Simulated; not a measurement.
Reactions of CH7FO2Si2, SMILES `O[SiH2]C[SiH](O)F`.

Gas-phase electronic energies from the program, PBE0-D4/def2-TZVP geometries. CCSD(T)/CBS adds triple-zeta CCSD(T) − MP2 to the extrapolated MP2 energy (def2 sets, frozen cores). This one scheme is used for every species. DFT in def2-TZVPP. For Ge, Se outer-core shells are correlated without core-valence functions, which leaves a few kJ/mol of doubt a bond. Scalar relativity is left out up to krypton. Each species was taken in one conformer, which may not be the lowest.

```
                                                                                          reaction  PBE-D4 (kcal/mol)  ωB97M-V (kcal/mol)  MP2/CBS(def2) (kcal/mol)
                               `O[SiH2]C[SiH](O)F` + `C[SiH2]O` → `O[SiH2][SiH](O)F` + `CC[SiH2]O`               22.4                27.4                      28.0
`O[SiH2]C[SiH](O)F` + `O[Si@@H](Cl)[Si@@H](O)Cl` → `O[SiH2][SiH](O)Cl` + `O[Si@H](Cl)C[Si@@H](O)F`                0.9                 0.4                       0.8
                                         `O[SiH2]C[SiH](O)F` + `C=N` → `C=N[SiH](O)F` + `C[SiH2]O`               -4.3                -5.2                      -5.9
                             `O[SiH2]C[SiH](O)F` + `CC(Cl)CCl` → `O[SiH2]C[SiH](O)Cl` + `CC(F)CCl`               12.6                13.4                      17.1
                         `O[SiH2]C[SiH](O)F` + `CS[S][GeH3]` → `O[SiH](F)[S][GeH3]` + `CSC[SiH2]O`               -3.5                -4.6                      -5.4
                       `O[SiH2]C[SiH](O)F` + `[SiH3]C[SeH]` → `O[SiH](F)[SeH]` + `O[SiH2]CC[SiH3]`               -6.8                -5.5                      -5.6
   `O[SiH2]C[SiH](O)F` + `O[Si@@H](F)N[Si@@H](O)F` → `O[Si@H](F)C[Si@H](O)F` + `O[SiH2]N[SiH](O)F`                1.5                 1.7                       1.5
   `O[SiH2]C[SiH](O)F` + `[OH][Ge]1([F])[CH2][O]1` → `O[SiH2]C[Si](O)(F)F` + `[OH][GeH]1[CH2][O]1`              -24.9               -26.2                     -26.9
                        `O[SiH2]C[SiH](O)F` + `O=CC1CO1` → `O[Si@@H](F)[C@@H]1CO1` + `O=CC[SiH2]O`                7.2                 7.6                       7.7
                                         `O[SiH2]C[SiH](O)F` + `BSC` → `CS[SiH2]O` + `BC[SiH](O)F`               11.7                10.9                      10.5
```

(1) Give the CCSD(T)/CBS values in the same order. (Estimate.)

Largest T1 diagnostic: 0.014, for `O=CC[SiH2]O`.

Answers

(1) Computed: 26.1, 0.7, -5.3, 15.6, -4.9, -5.5, 1.7, -26.8, 7.6, 11.0 kcal/mol.

Wall times of runs on species here (5 to 15 atoms): PBE-D4/def2-TZVPP single point (30 runs), 1.2 to 15 s each on 2 to 4 threads, plus one NVIDIA H100 GPU for 9 of the runs; B97M-V/def2-TZVPP single point (18 runs), 3.2 to 19 s each on 2 to 4 threads, plus one NVIDIA H100 GPU for one of the runs; PBE0-D4/def2-TZVP relaxation (30 runs), 8.5 s to 6.6 min each on 2 to 4 threads, plus one NVIDIA H100 GPU for 9 of the runs; PBE0-D4/def2-TZVP vibrational analysis (18 runs), 11 s to 5.1 min each on 2 to 4 threads, plus one NVIDIA H100 GPU for one of the runs. They ran on various AMD EPYC, Arm Neoverse and Intel Xeon processors (where recorded). Some hosts and some GPUs were shared with other jobs. The program was a development build.
